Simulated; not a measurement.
Reactions of C$_{2}$H$_{6}$ClNSi (`CC=N[SiH2]Cl`).

Gas-phase electronic energies from the program, PBE0-D4/def2-TZVP geometries. CCSD(T)/CBS is the MP2 limit (def2-TZVPP, def2-QZVPP) plus CCSD(T) − MP2 in def2-TZVPP, frozen cores. This one scheme is used for every species, atoms too. Double bonds are as drawn, so ΔE can hold a change between cis and trans. Open shells (•) are unrestricted, without spin–orbit coupling. Spin–orbit coupling would lower the free atoms: a little for C, Cl, Si. Bonds to Ge are less sure, by a few kJ/mol each and by 10 to 20 or more in all where they break to atoms, as the def2 sets lack core-valence functions. Scalar relativity is left out up to krypton. Each species was taken in one conformer, which may not be the lowest.

Problem. Order these by ΔE at CCSD(T)/CBS, lowest first. (Estimate.)
A. `C/C=N\[SiH2]Cl` → 2 C• + Cl• + 6 H• + N• + Si•
B. `C/C=N\[SiH2]Cl` → `C=C[SiH](N)Cl`
C. `C/C=N\[SiH2]Cl` → `CC=N` + `[SiH]Cl`
D. `C/C=N\[SiH2]Cl` → `N=C([SiH3])CCl`
E. `C/C=N\[SiH2]Cl` + H₂ → `C/C=N\[SiH3]` + HCl
F. `C/C=N\[SiH2]Cl` + `Cl[SiH2]S[SiH2]Cl` → `C[SiH](Cl)S[SiH2]Cl` + `C=N[SiH2]Cl`
G. `C/C=N\[SiH2]Cl` + `[SiH3][NH][GeH3]` → `C[N]([SiH3])[GeH3]` + `C=N[SiH2]Cl`
H. `C/C=N\[SiH2]Cl` → `C=N[SiH2]Cl` + `[CH2]` (triplet)

Solution. B (-63.0 kJ/mol), F (-36.3 kJ/mol), G (+59.0 kJ/mol), E (+92.3 kJ/mol), D (+218.0 kJ/mol), C (+243.0 kJ/mol), H (+454.6 kJ/mol), A (+4082.6 kJ/mol).

Largest T1 diagnostic: 0.013, for `[SiH]Cl`.

Wall-clock times of runs on species here (2 to 13 atoms): PBE0-D4/def2-TZVPP single point (14 runs), 0.05 to 20 s each on 2 to 4 threads, plus one NVIDIA H100 GPU for one of the runs; PBE0-D4/def2-TZVP vibrational analysis (10 runs), 0.15 s to 9.5 min each on 2 to 4 threads. They ran on various AMD EPYC, Arm Neoverse and Intel Xeon processors (where recorded). Some hosts and some GPUs were shared, so the times are rough. The program was a development build.
